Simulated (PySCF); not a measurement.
Isomers of C4H13FOSi3, one GFN2-xTB conformer each. Single-point energies are computed at PBE0/pcSseg-1 (PySCF, gas phase, no added dispersion term), electronic only.

```csv
SMILES,GFN2-xTB relative energy (kJ/mol)
CO[SiH2]/C(=C\F)[SiH2][SiH2]C,257.4
C[SiH2]CO/C([SiH3])=C\[SiH2]F,177.2
FC[C@@H]1C[Si@H](C[SiH3])O[SiH2]1,1.4
CC[SiH2]O/C([SiH3])=C/[SiH2]F,0.0
C=C(F)[SiH2]O[SiH2][SiH](C)C,103.4
```

Conformers: `[CH3:1][O:2][SiH2:3]/[C:4](=[CH:5]\[F:6])[SiH2:7][SiH2:8][CH3:9]` with C1–O2–Si3–C4 -61°, O2–Si3–C4–C5 75°, Si3–C4–Si7–Si8 63°, C4–Si7–Si8–C9 17°; `[CH3:1][SiH2:2][CH2:3][O:4]/[C:5]([SiH3:6])=[CH:7]\[SiH2:8][F:9]` with C1–Si2–C3–O4 -59°, Si2–C3–O4–C5 177°, C3–O4–C5–Si6 180°, C5–C7–Si8–F9 178°; `[F:1][CH2:2][C@@H:3]1[CH2:4][Si@H:5]([CH2:6][SiH3:7])[O:8][SiH2:9]1` with F1–C2–C3–C4 179°, C4–Si5–C6–Si7 -54°, C2–C3–C4–Si5 -158°, C3–C4–Si5–C6 140°, C4–Si5–O8–Si9 -6°, Si5–O8–Si9–C3 -11°; `[CH3:1][CH2:2][SiH2:3][O:4]/[C:5]([SiH3:6])=[CH:7]/[SiH2:8][F:9]` with C1–C2–Si3–O4 176°, C2–Si3–O4–C5 180°, Si3–O4–C5–Si6 178°, C5–C7–Si8–F9 176°; `[CH2:1]=[C:2]([F:3])[SiH2:4][O:5][SiH2:6][SiH:7]([CH3:8])[CH3:9]` with C1–C2–Si4–O5 0°, O5–Si6–Si7–C8 73°.

Task: What does PBE0/pcSseg-1 give for the same structures?

Result: 
```tsv
SMILES	PBE0/pcSseg-1 E (Eh)	PBE0/pcSseg-1 (kJ/mol)	GFN2-xTB (kJ/mol)	point group
FC[C@@H]1C[Si@H](C[SiH3])O[SiH2]1	-1203.07918	0.0	1.4	C1
C=C(F)[SiH2]O[SiH2][SiH](C)C	-1203.04964	77.6	103.4	C1
CC[SiH2]O/C([SiH3])=C/[SiH2]F	-1203.04769	82.7	0.0	near Cs
C[SiH2]CO/C([SiH3])=C\[SiH2]F	-1203.00695	189.7	177.2	C1
CO[SiH2]/C(=C\F)[SiH2][SiH2]C	-1202.99849	211.8	257.4	C1
```

GFN2-xTB puts CC[SiH2]O/C([SiH3])=C/[SiH2]F lowest instead; measured from each level's own lowest isomer, the values differ by up to 82.7 kJ/mol (CC[SiH2]O/C([SiH3])=C/[SiH2]F: 0.0 against 82.7). As drawn, the highest has an Si–Si bond and a C=C bond outside aromatic rings, which the lowest lacks. Neighbours about 10 kJ/mol apart or less (C=C(F)[SiH2]O[SiH2][SiH](C)C and CC[SiH2]O/C([SiH3])=C/[SiH2]F) can change places with a better method, another conformer or zero-point energy.

Task: Which frontier levels, dipoles and rotational constants go with these structures?

Result: 
| SMILES | HOMO (eV, PBE0/pcSseg-1) | LUMO (eV) | dipole (D) | A, B, C (MHz) |
| --- | --- | --- | --- | --- |
| FC[C@@H]1C[Si@H](C[SiH3])O[SiH2]1 | -8.10 | 0.40 | 2.45 | 1655, 533.8, 510.7 |
| C=C(F)[SiH2]O[SiH2][SiH](C)C | -7.62 | -0.57 | 2.60 | 2065, 373.4, 349.0 |
| CC[SiH2]O/C([SiH3])=C/[SiH2]F | -7.41 | -0.75 | 2.58 | 1496, 402.5, 322.1 |
| C[SiH2]CO/C([SiH3])=C\[SiH2]F | -7.19 | -0.57 | 2.71 | 1042, 519.1, 366.9 |
| CO[SiH2]/C(=C\F)[SiH2][SiH2]C | -7.69 | -0.88 | 1.35 | 1147, 672.6, 537.1 |

Timing: 5 timed runs behind this (PBE0/pcSseg-1 NMR shielding; inputs of 22 atoms) took 51 s to 1.7 min of wall time each (median 66 s), on one thread of Arm Neoverse V1 or Intel Xeon at 2.7 GHz (where recorded). Some hosts were shared with other jobs.
